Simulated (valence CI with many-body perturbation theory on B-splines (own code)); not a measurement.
E1 transitions of Es XCV

Method: configuration interaction combined with many-body perturbation theory (CI+MBPT): three valence electrons over a frozen Dirac-Fock core [He], a basis of 11 s, 11 p, 9 d, 7 f, 5 g, 2 h, 1 i functions for each j, with the one-electron correlation potential Σ1, the two-electron term Σ2, the three-electron term Σ3, Breit, model QED; selected CI, second order for the rest (own B-spline code, finite nucleus).

No measured spectrum was set against this ion. As an estimate, large intervals hold to a few tenths of a per cent, small ones and those within an open d or f shell to about a per cent.

Lines 101 to 150 of 237 in falling wavelength, among levels below 246070 × 10³ cm⁻¹, chosen from the strongest by gf and those to the six lowest levels. Wavelengths and rates use the calculated energies. Electric multipoles are in the length gauge, E1 and E2 with the static RPA response of the core. Weak lines are less certain than strong ones. Lines between different terms over intervals too small for the method are left out, as are lines whose strength nearly cancels. The highest levels of a list are the least certain.

Levels are named by their leading jj configuration (3d3/2^4 stands for four electrons in 3d with j = 3/2), which in mixed levels can hold well under half, so a name can repeat and another be missing. Letters in brackets count levels of one name in rising energy.

| λ vac (nm) | Upper | Lower | A (s⁻¹) | log gf | Branch % |
| --- | --- | --- | --- | --- | --- |
| 0.1922 | (2p1/2 2p3/2^2) J=3/2 | (2s 2p1/2 2p3/2) J=3/2 [a] | 2.06e+14 | -0.34 | 49.6 |
| 0.1917 | (2s^2 4f5/2) J=5/2 | (2s^2 3d3/2) J=3/2 | 1.35e+15 | 0.65 | 71.2 |
| 0.1900 | (2s^2 4d5/2) J=5/2 | (2s^2 3p3/2) J=3/2 | 5.67e+14 | 0.27 | 24.5 |
| 0.1666 | (2p1/2^2 4p1/2) J=1/2 | (2p1/2^2 3s) J=1/2 | 3.56e+14 | -0.53 | 20.3 |
| 0.1660 | (2s 2p1/2 4p1/2) J=1/2 [a] | (2s 2p1/2 3s) J=1/2 [a] | 3.13e+14 | -0.59 | 35.1 |
| 0.1659 | (2s 2p1/2 4p1/2) J=3/2 | (2s 2p1/2 3s) J=3/2 | 1.99e+14 | -0.48 | 15.7 |
| 0.1657 | (2s^2 4p1/2) J=1/2 | (2s^2 3s) J=1/2 | 3.51e+14 | -0.54 | 72.6 |
| 0.1544 | (2s 2p1/2 4d3/2) J=3/2 [b] | (2s 2p1/2 3p1/2) J=1/2 [b] | 2.10e+14 | -0.52 | 7.4 |
| 0.1532 | (2s^2 4d3/2) J=3/2 | (2s^2 3p1/2) J=1/2 | 3.80e+14 | -0.27 | 13.5 |
| 0.1530 | (2s 2p1/2 4d3/2) J=3/2 [a] | (2s 2p1/2 3p1/2) J=1/2 [a] | 3.63e+14 | -0.29 | 24.6 |
| 0.1529 | (2s 2p1/2 4d3/2) J=5/2 | (2s 2p1/2 3p1/2) J=3/2 | 3.88e+14 | -0.09 | 45.0 |
| 0.07845 | (2s 2p1/2 3s) J=3/2 | (2s 2p1/2 2p3/2) J=3/2 [b] | 1.76e+14 | -1.19 | 13.0 |
| 0.07817 | (2s 2p1/2 3s) J=1/2 [b] | (2s 2p1/2 2p3/2) J=3/2 [b] | 6.52e+14 | -0.92 | 56.5 |
| 0.07810 | (2p1/2 2p3/2 3s) J=5/2 | (2p1/2 2p3/2^2) J=5/2 | 5.30e+14 | -0.54 | 54.8 |
| 0.07804 | (2p1/2 2p3/2 3s) J=3/2 [b] | (2p1/2 2p3/2^2) J=5/2 | 8.12e+14 | -0.53 | 49.4 |
| 0.07786 | (2s 2p1/2 3s) J=3/2 | (2s 2p1/2 2p3/2) J=5/2 | 8.59e+14 | -0.51 | 63.5 |
| 0.07782 | (2s 2p1/2 3s) J=1/2 [a] | (2s 2p1/2 2p3/2) J=3/2 [a] | 9.93e+14 | -0.74 | 80.0 |
| 0.07781 | (2s 2p3/2 3s) J=5/2 | (2s 2p3/2^2) J=5/2 | 5.39e+14 | -0.53 | 60.6 |
| 0.07773 | (2s^2 3s) J=1/2 | (2s^2 2p3/2) J=3/2 | 1.13e+15 | -0.69 | 82.5 |
| 0.07765 | (2s 2p1/2 3s) J=3/2 | (2s 2p1/2 2p3/2) J=3/2 [a] | 7.09e+13 | -1.59 | 5.2 |
| 0.07759 | (2s 2p3/2 3s) J=3/2 [a] | (2s 2p3/2^2) J=5/2 | 8.48e+14 | -0.51 | 53.4 |
| 0.06996 | (2s 2p1/2 3d3/2) J=3/2 [a] | (2s 2p1/2 2p3/2) J=3/2 [b] | 3.84e+14 | -0.95 | 21.2 |
| 0.06981 | (2s 2p1/2 3d3/2) J=5/2 | (2s 2p1/2 2p3/2) J=3/2 [b] | 7.08e+13 | -1.51 | 7.1 |
| 0.06977 | (2p1/2^2 3d3/2) J=3/2 | (2p1/2^2 2p3/2) J=3/2 | 8.77e+14 | -0.59 | 83.8 |
| 0.06973 | (2s 2p1/2 3d3/2) J=3/2 [b] | (2s 2p1/2 2p3/2) J=3/2 [b] | 1.82e+14 | -1.28 | 2.4 |
| 0.06971 | (2s 2p1/2 3d3/2) J=1/2 | (2s 2p1/2 2p3/2) J=3/2 [b] | 2.67e+14 | -1.41 | 3.3 |
| 0.06935 | (2s 2p1/2 3d3/2) J=5/2 | (2s 2p1/2 2p3/2) J=5/2 | 7.93e+14 | -0.46 | 79.8 |
| 0.06933 | (2s 2p1/2 3d3/2) J=3/2 [a] | (2s 2p1/2 2p3/2) J=3/2 [a] | 4.47e+14 | -0.89 | 24.7 |
| 0.06927 | (2s 2p1/2 3d3/2) J=3/2 [b] | (2s 2p1/2 2p3/2) J=5/2 | 1.97e+14 | -1.25 | 2.6 |
| 0.06920 | (2s^2 3d3/2) J=3/2 | (2s^2 2p3/2) J=3/2 | 8.98e+14 | -0.59 | 13.6 |
| 0.06918 | (2s 2p1/2 3d3/2) J=5/2 | (2s 2p1/2 2p3/2) J=3/2 [a] | 4.78e+13 | -1.69 | 4.8 |
| 0.06911 | (2s 2p1/2 3d3/2) J=3/2 [b] | (2s 2p1/2 2p3/2) J=3/2 [a] | 3.73e+14 | -0.97 | 5.0 |
| 0.06908 | (2s 2p1/2 3d3/2) J=1/2 | (2s 2p1/2 2p3/2) J=3/2 [a] | 1.15e+14 | -1.78 | 1.4 |
| 0.06836 | (2s 2p1/2 3d5/2) J=5/2 [a] | (2s 2p1/2 2p3/2) J=3/2 [b] | 5.47e+14 | -0.64 | 10.3 |
| 0.06826 | (2p1/2^2 3p3/2) J=3/2 | (2s 2p1/2 2p3/2) J=1/2 | 1.38e+15 | -0.41 | 55.4 |
| 0.06825 | (2p1/2^2 3p3/2) J=3/2 | (2s 2p1/2 2p3/2) J=3/2 [b] | 3.16e+14 | -1.05 | 12.7 |
| 0.06821 | (2s 2p3/2 3d5/2) J=3/2 | (2s 2p3/2^2) J=3/2 | 1.87e+15 | -0.28 | 41.1 |
| 0.06821 | (2s 2p3/2 3d5/2) J=3/2 | (2s 2p3/2^2) J=1/2 | 1.71e+15 | -0.32 | 37.8 |
| 0.06817 | (2p1/2^2 3d5/2) J=5/2 | (2p1/2^2 2p3/2) J=3/2 | 5.20e+15 | 0.34 | 98.4 |
| 0.06817 | (2s 2p1/2 3d5/2) J=5/2 [b] | (2s 2p1/2 2p3/2) J=3/2 [b] | 4.09e+15 | 0.23 | 76.9 |
| 0.06810 | (2s 2p1/2 3d5/2) J=3/2 | (2s 2p1/2 2p3/2) J=1/2 | 2.60e+15 | -0.14 | 66.4 |
| 0.06810 | (2s 2p1/2 3d5/2) J=3/2 | (2s 2p1/2 2p3/2) J=3/2 [b] | 6.01e+14 | -0.78 | 15.3 |
| 0.06791 | (2s 2p1/2 3d5/2) J=5/2 [a] | (2s 2p1/2 2p3/2) J=5/2 | 6.14e+13 | -1.59 | 1.2 |
| 0.06778 | (2s 2p1/2 3d5/2) J=7/2 | (2s 2p1/2 2p3/2) J=5/2 | 5.27e+15 | 0.46 | 100.0 |
| 0.06776 | (2s 2p1/2 3d5/2) J=5/2 [a] | (2s 2p1/2 2p3/2) J=3/2 [a] | 4.70e+15 | 0.29 | 88.1 |
| 0.06772 | (2s 2p1/2 3d5/2) J=5/2 [b] | (2s 2p1/2 2p3/2) J=5/2 | 7.52e+14 | -0.51 | 14.1 |
| 0.06771 | (2p1/2 2p3/2 3p3/2) J=5/2 [b] | (2s 2p3/2^2) J=5/2 | 1.58e+15 | -0.19 | 56.2 |
| 0.06765 | (2s^2 3d5/2) J=5/2 | (2s^2 2p3/2) J=3/2 | 5.30e+15 | 0.34 | 99.9 |
| 0.06765 | (2p1/2^2 3p3/2) J=3/2 | (2s 2p1/2 2p3/2) J=3/2 [a] | 1.02e+14 | -1.55 | 4.1 |
| 0.06765 | (2s 2p3/2 3d5/2) J=7/2 | (2s 2p3/2^2) J=5/2 | 7.00e+15 | 0.58 | 98.7 |

How does gf follow from A for the line at 0.1917 nm?

gf = 1.4992 × (2J+1)_upper × A / σ², with σ = 52163693 cm⁻¹ and 2J+1 = 6: gf = 4.47.

Cost: the calculation behind this took 2.3 min on one thread of Arm Neoverse V2. The host was shared with other jobs, which can slow a run.
